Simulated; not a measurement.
`[AlH2][O][SiH2][AlH2]` + `C=CC[SiH3]` → `[AlH2][SiH2]C[SiH3]` + `C=C[O][AlH2]`  (redistribution)

Isolated molecules relaxed with PBE0-D4/def2-TZVP; ΔE leaves out vibrations. CCSD(T)/CBS is the MP2 limit (def2-TZVPP, def2-QZVPP) plus CCSD(T) − MP2 in def2-TZVPP, frozen cores. Functionals use def2-TZVPP. B3LYP here is the variant with VWN-RPA as its local correlation; programs differ in this. Each species was taken in one conformer, which may not be the lowest.

| level | ΔE (kJ/mol) |
| --- | --- |
| r2SCAN-D4 | 97.1 |
| PBE0-D4 | 92.6 |
| B3LYP-D4 | 110.4 |
| r2SCAN | 97.9 |
| B3LYP | 117.5 |
| HF/def2-TZVPP | 147.8 |
| MP2/def2-TZVPP | 115.6 |
| CCSD/def2-TZVPP | 118.4 |

(1) What does CCSD(T)/CBS give? (Estimate.)

Largest T1 diagnostic among the species: 0.013.

Answers

(1) Computed: +113.1 kJ/mol. The listed levels differ from it by -16.0, -20.5, -2.7, -15.2, 4.4, 34.7, 2.5, 5.3 kJ/mol.

In def2-TZVPP, CCSD(T) changes the Hartree–Fock value by −36.1 kJ/mol (the triples alone add −6.8 kJ/mol) and MP2 changes it by −32.2 kJ/mol. From PBE to PBE0 (25 % exact exchange), in def2-TZVPP and without D4, ΔE moves by +7.9 kJ/mol. The D4 term adds −7.2 kJ/mol with B3LYP and −3.6 kJ/mol with PBE0; it sums over pairs of atoms, weighted by their polarisabilities, and B3LYP, whose exchange is more repulsive, gets the larger term.

CCSD(T)/CBS has its own doubt, a few kJ/mol and more with outer-core shells, so smaller differences from it don't rank the levels.

Wall times of runs on species here (9 to 13 atoms): PBE0-D4/def2-TZVPP single point (4 runs), 3.2 to 4.2 s each; r2SCAN-D4/def2-TZVPP single point (4 runs), 5.5 to 7 s each; PBE0-D4/def2-TZVP relaxation (4 runs), 37 to 71 s each; PBE0-D4/def2-TZVP vibrational analysis (3 runs), 2.1 to 3.1 min each. They ran on 2 to 4 threads of various Arm Neoverse processors. The hosts were shared with other jobs. The program was a development build.
